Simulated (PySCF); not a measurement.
H4Al2F2, singlet, at a GFN2-xTB geometry (such geometries of metal compounds can be far from the true shape); B3LYP/6-31G*, TDA run with PySCF.

The PySCF input:
```python
from pyscf import gto, scf, dft, tdscf

mol = gto.Mole()
mol.atom = '''
    Al    1.401740   -0.005015   -0.012570
    Al   -1.401740    0.005015    0.012570
    F     0.004040    1.171536   -0.016914
    H     2.065590    0.012566    1.363771
    H     2.040658   -0.027258   -1.400593
    F    -0.004040   -1.171536    0.016914
    H    -2.040658    0.027258    1.400593
    H    -2.065590   -0.012566   -1.363771
'''
mol.basis = '6-31g*'
mol.charge = 0
mol.spin = 0
mol.verbose = 4
mol.build()

mf = dft.RKS(mol)
mf.xc = 'b3lyp'
mf.kernel()
td = mf.TDA()
td.nstates = 5
td.kernel()
td.analyze()
```

Output, abridged:

```
PySCF version 2.14.0

[INPUT] verbose = 4
[INPUT] num. atoms = 8
[INPUT] num. electrons = 48
[INPUT] charge = 0
[INPUT] spin (= nelec alpha-beta = 2S) = 0
[INPUT] symmetry False subgroup None
[INPUT] Mole.unit = angstrom
[INPUT] Symbol           X                Y                Z      unit          X                Y                Z       unit  Magmom
[INPUT]  1 Al     1.401740000000  -0.005015000000  -0.012570000000 AA    2.648904697848  -0.009476976515  -0.023753857386 Bohr   0.0
[INPUT]  2 Al    -1.401740000000   0.005015000000   0.012570000000 AA   -2.648904697848   0.009476976515   0.023753857386 Bohr   0.0
[INPUT]  3 F      0.004040000000   1.171536000000  -0.016914000000 AA    0.007634493543   2.213882185068  -0.031962827671 Bohr   0.0
[INPUT]  4 H      2.065590000000   0.012566000000   1.363771000000 AA    3.903399385640   0.023746298481   2.577153686624 Bohr   0.0
[INPUT]  5 H      2.040658000000  -0.027258000000  -1.400593000000 AA    3.856284733903  -0.051510154703  -2.646737181983 Bohr   0.0
[INPUT]  6 F     -0.004040000000  -1.171536000000   0.016914000000 AA   -0.007634493543  -2.213882185068   0.031962827671 Bohr   0.0
[INPUT]  7 H     -2.040658000000   0.027258000000   1.400593000000 AA   -3.856284733903   0.051510154703   2.646737181983 Bohr   0.0
[INPUT]  8 H     -2.065590000000  -0.012566000000  -1.363771000000 AA   -3.903399385640  -0.023746298481  -2.577153686624 Bohr   0.0

nuclear repulsion = 225.912671732409
number of shells = 36
number of NR pGTOs = 172
number of NR cGTOs = 72
basis = 6-31g*
ecp = {}

******** <class 'pyscf.dft.rks.RKS'> ********
method = RKS
initial guess = minao
damping factor = 0
level_shift factor = 0
DIIS = <class 'pyscf.scf.diis.CDIIS'>
diis_start_cycle = 1
diis_space = 8
diis_damp = 0
SCF conv_tol = 1e-09
SCF conv_tol_grad = None
SCF max_cycles = 50
direct_scf = True
direct_scf_tol = 1e-13
XC library pyscf.dft.libxc version 7.1.2
    S. Lehtola, C. Steigemann, M. J. T. Oliveira, and M. A. L. Marques,  SoftwareX 7, 1–5 (2018)
XC functionals = b3lyp
    P. J. Stephens, F. J. Devlin, C. F. Chabalowski, and M. J. Frisch,  J. Phys. Chem. 98, 11623 (1994)
radial grids:
    Treutler-Ahlrichs [JCP 102, 346 (1995); DOI:10.1063/1.469408] (M4) radial grids

becke partition: Becke, JCP 88, 2547 (1988); DOI:10.1063/1.454033
pruning grids: <function nwchem_prune>
grids dens level: 3
symmetrized grids: False
atomic radii adjust function: <function treutler_atomic_radii_adjust>
small_rho_cutoff = 0
Set gradient conv threshold to 3.16228e-05
Initial guess from minao.
tot grids = 106120
init E= -687.098241220244
  HOMO = -0.337248232822652  LUMO = -0.0549743219213727  gap/eV = 7.68106
cycle= 1 E= -687.053210608925  delta_E= 0.045  |g|= 0.697  |ddm|= 2.28
  HOMO = -0.286675999581701  LUMO = -0.0187075019560603  gap/eV = 7.29179
cycle= 2 E= -686.967952307998  delta_E= 0.0853  |g|= 1.03  |ddm|= 0.964
  HOMO = -0.304318405376576  LUMO = -0.0262819110583905  gap/eV = 7.56576
cycle= 3 E= -687.132243918464  delta_E= -0.164  |g|= 0.0358  |ddm|= 0.601
  HOMO = -0.308076247427854  LUMO = -0.0235744703833753  gap/eV = 7.74169
cycle= 4 E= -687.132639175527  delta_E= -0.000395  |g|= 0.00652  |ddm|= 0.0575
  HOMO = -0.30840157599451  LUMO = -0.0243560131151028  gap/eV = 7.72927
cycle= 5 E= -687.132652423208  delta_E= -1.32e-05  |g|= 0.000832  |ddm|= 0.0104
  HOMO = -0.308194917719644  LUMO = -0.0242975186683108  gap/eV = 7.72524
cycle= 6 E= -687.132652607766  delta_E= -1.85e-07  |g|= 5.15e-05  |ddm|= 0.00086
  HOMO = -0.308187141062692  LUMO = -0.0242897594585521  gap/eV = 7.72524
cycle= 7 E= -687.132652608371  delta_E= -6.06e-10  |g|= 1.16e-05  |ddm|= 7.39e-05
  HOMO = -0.308190105277927  LUMO = -0.0242916743018449  gap/eV = 7.72527
Extra cycle  E= -687.132652608365  delta_E= 6.71e-12  |g|= 1.47e-05  |ddm|= 2.06e-05
converged SCF energy = -687.132652608365

******** <class 'pyscf.tdscf.rks.TDA'> for <class 'pyscf.dft.rks.RKS'> ********
nstates = 5 singlet
deg_eia_thresh = 1.000e-03
wfnsym = None
conv_tol = 1e-05
eigh lindep = 1e-12
eigh level_shift = 0
eigh max_cycle = 100

Excitation energies (eV)
[6.72649847 6.93120434 7.73665194 7.83586565 7.95396839]

** Singlet excitation energies and oscillator strengths **
Excited State   1:      6.72650 eV    184.32 nm  f=0.0000
      23 -> 26        0.12865
      24 -> 25       -0.69473
Excited State   2:      6.93120 eV    178.88 nm  f=0.0000
      23 -> 25       -0.67593
      24 -> 26        0.20645
Excited State   3:      7.73665 eV    160.26 nm  f=0.0000
      23 -> 25       -0.20673
      24 -> 26       -0.67591
Excited State   4:      7.83587 eV    158.23 nm  f=0.0217
      24 -> 27        0.69975
Excited State   5:      7.95397 eV    155.88 nm  f=0.0000
      23 -> 26       -0.69499
      24 -> 25       -0.12907

** Transition electric dipole moments (AU) **
state          X           Y           Z        Dip. S.      Osc.
  1         0.0000      0.0000      0.0000      0.0000      0.0000
  2         0.0001      0.0000     -0.0000      0.0000      0.0000
  3        -0.0000     -0.0000     -0.0000      0.0000      0.0000
  4         0.0030      0.0048      0.3361      0.1130      0.0217
  5         0.0000     -0.0000     -0.0000      0.0000      0.0000

** Transition velocity dipole moments (imaginary part, AU) **
state          X           Y           Z        Dip. S.      Osc.
  1        -0.0000      0.0000     -0.0000      0.0000      0.0000
  2         0.0000      0.0000     -0.0000      0.0000      0.0000
  3        -0.0000     -0.0000      0.0000      0.0000      0.0000
  4        -0.0002     -0.0003     -0.0204      0.0004      0.0010
  5         0.0000      0.0000     -0.0000      0.0000      0.0000

** Transition magnetic dipole moments (imaginary part, AU) **
state          X           Y           Z
  1        -1.6038      0.0057      0.0144
  2         0.0000      0.0000      0.0000
  3        -0.0000      0.0000      0.0000
  4        -0.0000     -0.0000      0.0000
  5         0.9597     -0.0029     -0.0087
```
